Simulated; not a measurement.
C2H9FSi2 can be A, `CC(F)([SiH3])[SiH3]`, or B, `C[SiH2][SiH](C)F`.

Calculated with an electronic-structure code (gas phase, PBE0-D4/def2-TZVP geometries, no zero-point term in ΔE). CBS: MP2 limit from def2 TZ/QZ plus the TZ coupled-cluster correction, frozen cores. DFT in def2-TZVPP. B3LYP here is the variant with VWN-RPA as its local correlation; programs differ in this. One conformer a species, not always the lowest.

(1) Which isomer does CCSD(T)/CBS put lower? Give the gap. (Best estimate.)

(2) Give E(B) − E(A) in kcal/mol with B3LYP-D4, B2PLYP, r2SCAN-D4, CCSD(T)/def2-TZVPP, ωB97M-V, B3LYP, MP2/def2-TZVPP. (Estimate.)

Largest T1 diagnostic: 0.012.

## Answers

(1) The program gave: B, by 69.5 kcal/mol.

(2) The calculation gave: B3LYP-D4 -67.7, B2PLYP -69.5, r2SCAN-D4 -69.8, CCSD(T)/def2-TZVPP -68.3, ωB97M-V -67.2, B3LYP -69.2, MP2/def2-TZVPP -70.4. None reverses the order clearly.

The D4 term adds +1.5 kcal/mol with B3LYP and +0.8 kcal/mol with PBE0; it sums over pairs of atoms, weighted by their polarisabilities, and B3LYP, whose exchange is more repulsive, gets the larger term. From PBE to PBE0 (25 % exact exchange), in def2-TZVPP and without D4, E(B) − E(A) moves by −1.7 kcal/mol.

Wall times of runs on species here (14 atoms): PBE0-D4/def2-TZVPP single point (2 runs), 1.9 to 3.5 s each; CCSD(T)/def2-TZVPP single point (2 runs), 4.3 to 12 min each. They ran on 4 threads of AMD EPYC 9R45 or Arm Neoverse V2. The hosts were shared, and the program was a development build.
